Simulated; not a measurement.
Species: the thorium ion Th60+. Configuration: [Ar] 3d10 4s2 (the NIST ground configuration).

Calculated with a radial shooting solver on a logarithmic mesh with Libxc functionals: scalar-relativistic Kohn-Sham, PBE, spin-unpolarised, spherical densities, point nucleus.

Energy parts (eV):
part                       energy
total                  -637266.11
kinetic                 756141.98
electron-nucleus      -1486797.85
Hartree                 101891.56
exchange-correlation     -8501.79

Orbitals (lengths in bohr, moments of r in powers of bohr; <r^-3> diverges for s and p1/2):
1s: occ. 2; eigenvalue (eV) -113716.8; <1/r> 118.3; <r^2> 0.0002778
2s: occ. 2; eigenvalue (eV) -23993.49; <1/r> 27.91; <r^2> 0.004147
2p: occ. 6; eigenvalue (eV) -20660.98; <1/r> 23.54; <r^-3> 43550; <r^2> 0.003666
3s: occ. 2; eigenvalue (eV) -8510.441; <1/r> 10.50; <r^2> 0.02568
3p: occ. 6; eigenvalue (eV) -7569.276; <1/r> 9.278; <r^-3> 10990; <r^2> 0.02698
3d: occ. 10; eigenvalue (eV) -6768.301; <1/r> 8.630; <r^-3> 1254; <r^2> 0.02206
4s: occ. 2; eigenvalue (eV) -4219.855; <1/r> 5.193; <r^2> 0.09777

The highest occupied level is 4s at -4219.9 eV. Summed over all electrons, <r^2> = 0.6602 bohr^2, which gives a Langevin (diamagnetic) susceptibility term of -0.523 x 10^-6 cm^3/mol.

The run behind this needed 0.1 s (wall time) on one thread (processor not recorded).
